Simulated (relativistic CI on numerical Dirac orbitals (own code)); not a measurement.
**Level scheme of Cf74+**

These numbers are calculated, not measured: Dirac-Coulomb-Breit CI, orbitals from a KLI potential per configuration, a model potential for QED, unscaled Slater integrals (own radial code, finite nucleus).

Configurations in the expansion (outside the closed core [Ne]): 3s2 3p6 3d6, 3s2 3p5 3d7, 3s2 3p4 3d8, 3s 3p6 3d7, 3p6 3d8, 3s 3p5 3d8, 3s2 3p6 3d5 4s, 3s2 3p6 3d5 4p, 3s2 3p4 3d7 4s, 3s2 3p6 3d5 4d, 3s2 3p5 3d6 4s, 3s2 3p4 3d7 4p, 3s2 3p6 3d5 4f, 3s2 3p4 3d7 4d, 3s2 3p5 3d6 4p, 3s 3p5 3d7 4s, 3s2 3p6 3d4 4s2, 3s2 3p5 3d6 4d, 3s 3p6 3d6 4s, 3s2 3p6 3d5 5s, 3s2 3p5 3d5 4s2, 3p6 3d7 4s, 3p6 3d7 4d, 3s 3p6 3d5 4s2. Levels of other configurations are missing.

The lowest level is 3s2 3p6 3d6 3F_4, with 43 % of that term; Hund's rules for 3s2 3p6 3d6 give 5D with J = 4, of which the calculation keeps J, while another term leads.

| No. | Configuration | Term | J | E (Ry) | % | Landé g | jj configuration (%) |
| --- | --- | --- | --- | --- | --- | --- | --- |
| 1 | 3s2 3p6 3d6 | 3F | 4 | 0.0000 | 43 | 1.196 | 3d5/2^2 (100) |
| 2 | 3s2 3p6 3d6 | 3P | 2 | 0.9352 | 35 | 1.208 | 3d5/2^2 (99) |
| 3 | 3s2 3p6 3d6 | 3P | 0 | 3.1559 | 59 |  | 3d5/2^2 (99) |
| 4 | 3s2 3p6 3d6 | 5D | 4 | 18.7751 | 47 | 1.174 | 3d3/2^3 3d5/2^3 (100) |
| 5 | 3s2 3p6 3d6 | 5D | 3 | 18.8034 | 52 | 1.285 | 3d3/2^3 3d5/2^3 (100) |
| 6 | 3s2 3p6 3d6 | 5D | 1 | 19.3740 | 39 | 1.191 | 3d3/2^3 3d5/2^3 (100) |
| 7 | 3s2 3p6 3d6 | 3H | 6 | 19.4619 | 63 | 1.082 | 3d3/2^3 3d5/2^3 (100) |
| 8 | 3s2 3p6 3d6 | 3G | 5 | 19.5356 | 63 | 1.116 | 3d3/2^3 3d5/2^3 (100) |
| 9 | 3s2 3p6 3d6 | 3F | 2 | 20.4220 | 46 | 1.000 | 3d3/2^3 3d5/2^3 (99) |
| 10 | 3s2 3p6 3d6 | 3D | 3 | 20.5722 | 35 | 1.061 | 3d3/2^3 3d5/2^3 (100) |
| 11 | 3s2 3p6 3d6 | 3P | 0 | 21.4676 | 52 |  | 3d3/2^3 3d5/2^3 (98) |
| 12 | 3s2 3p6 3d6 | 1G | 4 | 22.1048 | 50 | 1.041 | 3d3/2^3 3d5/2^3 (99) |
| 13 | 3s2 3p6 3d6 | 3P | 1 | 22.3279 | 75 | 1.279 | 3d3/2^3 3d5/2^3 (100) |
| 14 | 3s2 3p6 3d6 | 3F | 3 | 22.3295 | 59 | 1.044 | 3d3/2^3 3d5/2^3 (100) |
| 15 | 3s2 3p6 3d6 | 1D | 2 | 22.3780 | 31 | 1.104 | 3d3/2^3 3d5/2^3 (99) |
| 16 | 3s2 3p6 3d6 | 5D | 2 | 38.0903 | 66 | 1.398 | 3d3/2^2 3d5/2^4 (100) |
| 17 | 3s2 3p6 3d6 | 5D | 0 | 38.3571 | 67 |  | 3d3/2^2 3d5/2^4 (100) |
| 18 | 3s2 3p6 3d6 | 3H | 4 | 38.5533 | 42 | 1.096 | 3d3/2^2 3d5/2^4 (100) |
| 19 | 3s2 3p6 3d6 | 5D | 3 | 38.9101 | 39 | 1.192 | 3d3/2^2 3d5/2^4 (99) |
| 20 | 3s2 3p6 3d6 | 3H | 5 | 38.9664 | 63 | 1.073 | 3d3/2^2 3d5/2^4 (100) |
| 21 | 3s2 3p6 3d6 | 1I | 6 | 39.1960 | 63 | 1.040 | 3d3/2^2 3d5/2^4 (100) |
| 22 | 3s2 3p6 3d6 | 3F | 3 | 39.8344 | 42 | 0.980 | 3d3/2^2 3d5/2^4 (100) |
| 23 | 3s2 3p6 3d6 | 3D | 1 | 39.9769 | 51 | 0.965 | 3d3/2^2 3d5/2^4 (99) |
| 24 | 3s2 3p6 3d6 | 1G | 4 | 40.0782 | 47 | 1.023 | 3d3/2^2 3d5/2^4 (100) |
| 25 | 3s2 3p6 3d6 | 3F | 2 | 40.3342 | 35 | 1.038 | 3d3/2^2 3d5/2^4 (99) |
| 26 | 3s2 3p6 3d6 | 3F | 2 | 41.6652 | 63 | 0.895 | 3d3/2^2 3d5/2^4 (100) |
| 27 | 3s2 3p6 3d6 | 3F | 4 | 42.1874 | 63 | 1.144 | 3d3/2^2 3d5/2^4 (100) |
| 28 | 3s2 3p6 3d6 | 1D | 2 | 43.9821 | 70 | 1.031 | 3d3/2^2 3d5/2^4 (99) |
| 29 | 3s2 3p6 3d6 | 1S | 0 | 46.0232 | 76 |  | 3d3/2^2 3d5/2^4 (99) |
| 30 | 3p5 3d7(4F) | 5G° | 6 | 53.5217 | 56 | 1.228 | 3p3/2^3 3d5/2^3 (99) |
| 31 | 3p5 3d7(2G) | 3G° | 5 | 54.6256 | 46 | 1.206 | 3p3/2^3 3d5/2^3 (100) |
| 32 | 3p5 3d7(2D) | 3P° | 0 | 54.7816 | 60 |  | 3p3/2^3 3d5/2^3 (99) |
| 33 | 3p5 3d7(2P) | 3D° | 3 | 54.8946 | 50 | 1.218 | 3p3/2^3 3d5/2^3 (99) |
| 34 | 3p5 3d7(2P) | 3P° | 2 | 56.4181 | 34 | 1.239 | 3p3/2^3 3d5/2^3 (99) |
| 35 | 3p5 3d7(2D) | 3F° | 4 | 56.4719 | 56 | 1.240 | 3p3/2^3 3d5/2^3 (99) |
| 36 | 3p5 3d7(2D) | 3P° | 2 | 57.7507 | 34 | 1.203 | 3p3/2^3 3d5/2^3 (99) |
| 37 | 3s2 3p6 3d6 | 3P | 1 | 58.0521 | 55 | 1.480 | 3d3/2 3d5/2^5 (100) |
| 38 | 3p5 3d7(4F) | 3F° | 4 | 58.3459 | 42 | 1.188 | 3p3/2^3 3d5/2^3 (99) |
| 39 | 3p5 3d7(2D) | 3D° | 3 | 58.5151 | 50 | 1.199 | 3p3/2^3 3d5/2^3 (99) |
| 40 | 3s2 3p6 3d6 | 1G | 4 | 59.1808 | 32 | 1.021 | 3d3/2 3d5/2^5 (100) |
| 41 | 3p5 3d7(2D) | 3D° | 3 | 59.7262 | 40 | 1.231 | 3p3/2^3 3d5/2^3 (99) |
| 42 | 3p5 3d7(2P) | 1P° | 1 | 59.8676 | 30 | 1.200 | 3p3/2^3 3d5/2^3 (99) |
| 43 | 3s2 3p6 3d6 | 3P | 2 | 59.8869 | 25 | 1.149 | 3d3/2 3d5/2^5 (99) |
| 44 | 3s2 3p6 3d6 | 3F | 3 | 60.1509 | 35 | 1.054 | 3d3/2 3d5/2^5 (100) |
| 45 | 3p5 3d7(2D) | 3P° | 1 | 61.2506 | 34 | 1.145 | 3p3/2^3 3d5/2^3 (98) |
| 46 | 3p5 3d7(4F) | 5G° | 5 | 73.0125 | 58 | 1.218 | 3p3/2^3 3d3/2^3 3d5/2^4 (99) |
| 47 | 3p5 3d7(2G) | 3H° | 6 | 73.4151 | 36 | 1.160 | 3p3/2^3 3d3/2^3 3d5/2^4 (99) |
| 48 | 3p5 3d7(4F) | 5F° | 4 | 74.0039 | 30 | 1.201 | 3p3/2^3 3d3/2^3 3d5/2^4 (100) |
| 49 | 3p5 3d7(4P) | 5D° | 3 | 74.4998 | 21 | 1.147 | 3p3/2^3 3d3/2^3 3d5/2^4 (100) |
| 50 | 3p5 3d7(4F) | 3D° | 2 | 74.5139 | 38 | 1.261 | 3p3/2^3 3d3/2^3 3d5/2^4 (100) |
| 51 | 3p5 3d7(4P) | 5D° | 4 | 74.8369 | 45 | 1.259 | 3p3/2^3 3d3/2^3 3d5/2^4 (99) |
| 52 | 3p5 3d7(2H) | 3I° | 7 | 74.8611 | 100 | 1.120 | 3p3/2^3 3d3/2^3 3d5/2^4 (100) |
| 53 | 3p5 3d7(4P) | 3P° | 1 | 74.9073 | 56 | 1.510 | 3p3/2^3 3d3/2^3 3d5/2^4 (100) |
| 54 | 3p5 3d7(4P) | 5S° | 2 | 75.4622 | 25 | 1.287 | 3p3/2^3 3d3/2^3 3d5/2^4 (100) |
| 55 | 3p5 3d7(2F) | 3F° | 4 | 75.6651 | 32 | 1.168 | 3p3/2^3 3d3/2^3 3d5/2^4 (99) |
| 56 | 3p5 3d7(2H) | 3H° | 5 | 75.7712 | 41 | 1.122 | 3p3/2^3 3d3/2^3 3d5/2^4 (100) |
| 57 | 3p5 3d7(4P) | 3D° | 3 | 76.0478 | 25 | 1.337 | 3p3/2^3 3d3/2^3 3d5/2^4 (99) |
| 58 | 3p5 3d7(2D) | 3D° | 3 | 76.1532 | 38 | 1.107 | 3p3/2^3 3d3/2^3 3d5/2^4 (99) |
| 59 | 3p5 3d7(2F) | 3G° | 5 | 76.2419 | 52 | 1.100 | 3p3/2^3 3d3/2^3 3d5/2^4 (100) |
| 60 | 3p5 3d7(2F) | 1G° | 4 | 76.3507 | 43 | 1.072 | 3p3/2^3 3d3/2^3 3d5/2^4 (99) |
| 61 | 3p5 3d7(2H) | 3H° | 6 | 76.4549 | 62 | 1.094 | 3p3/2^3 3d3/2^3 3d5/2^4 (99) |
| 62 | 3p5 3d7(2G) | 3F° | 2 | 77.0602 | 41 | 0.963 | 3p3/2^3 3d3/2^3 3d5/2^4 (99) |
| 63 | 3p5 3d7(4P) | 3D° | 1 | 77.2464 | 52 | 0.750 | 3p3/2^3 3d3/2^3 3d5/2^4 (99) |
| 64 | 3p5 3d7(2D) | 3D° | 2 | 78.1116 | 46 | 1.065 | 3p3/2^3 3d3/2^3 3d5/2^4 (99) |
| 65 | 3p5 3d7(2D) | 3P° | 0 | 78.3524 | 59 |  | 3p3/2^3 3d3/2^3 3d5/2^4 (99) |
| 66 | 3p5 3d7(2H) | 3G° | 3 | 78.4590 | 28 | 1.109 | 3p3/2^3 3d3/2^3 3d5/2^4 (99) |
| 67 | 3p5 3d7(4F) | 5D° | 2 | 78.6200 | 22 | 1.308 | 3p3/2^3 3d3/2^3 3d5/2^4 (99) |
| 68 | 3s2 3p6 3d6 | 3P | 0 | 78.6934 | 62 |  | 3d5/2^6 (100) |
| 69 | 3p5 3d7(4F) | 3F° | 3 | 78.7364 | 40 | 1.117 | 3p3/2^3 3d3/2^3 3d5/2^4 (99) |
| 70 | 3p5 3d7(2H) | 3G° | 5 | 79.0158 | 43 | 1.078 | 3p3/2^3 3d3/2^3 3d5/2^4 (99) |

Energies count from the lowest computed level; ° marks odd parity. Percentages are summed over parent terms; the parents shown are those of the largest component, closed shells are left out there. Filled j subshells are mostly left out of the jj labels.

The mean weight of the leading LS term, summed over parents, in these 70 levels is 47 %, and that of the leading jj configuration (from the same eigenvectors) 99 %, so jj coupling describes them better and the LS labels are nominal.

At this charge energies of transitions that change n are usually good to better than 1 %, and those within a shell (Δn = 0) to a few per cent.

LS names give the leading component of a level, which can be under half, so a name can repeat, a term be missing and a line seem to break the LS rules.

The run behind this needed 19 s of wall time on one thread (processor not recorded).
